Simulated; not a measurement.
Results of a calculation; reference values are marked as such.
Exchange energies: the exact (Fock) value of the Kohn-Sham orbitals and density-functional approximations, in hartree. Species: Hs+ [Rn] 5f14 6d5 7s2; Ra [Rn] 7s2; Ca [Ar] 4s2; I2+ [Kr] 4d10 5s2 5p3. Level of theory: non-relativistic Kohn-Sham, LDA (Slater exchange, Perdew-Wang correlation), spin-polarised, spherical densities, point nucleus (a radial shooting solver on a logarithmic mesh with Libxc functionals). Every spin shell is full or empty, so the densities are truly spherical. Functionals are evaluated on that one density, not self-consistently.

functional       Hs+        Ra        Ca       I2+
exact       -560.999  -401.209  -35.1351  -173.296
LDA          -542.39   -386.45   -32.559   -165.06
PBE          -559.13   -399.72   -34.972   -172.55
PBEsol       -552.06   -394.13   -33.999   -169.44
RPBE         -559.64   -400.15   -35.135   -172.87
PW86         -558.25   -399.39   -35.300   -172.91
OPTX         -573.54   -409.06   -35.194   -175.53
WC           -557.91   -398.68   -34.646   -171.83
AM05         -543.22   -387.16   -32.846   -165.61
SOGGA        -552.03   -394.10   -33.989   -169.42
APBE         -562.01   -401.99   -35.351   -173.80
r2SCAN       -559.57   -400.26   -35.130   -173.09
TASK         -551.91   -394.01   -34.055   -169.48
MVS          -561.07   -401.29   -35.061   -173.40

Timing: 4 timed runs behind this took 0.1 to 0.24 s of wall time each, on one thread (processor not recorded).
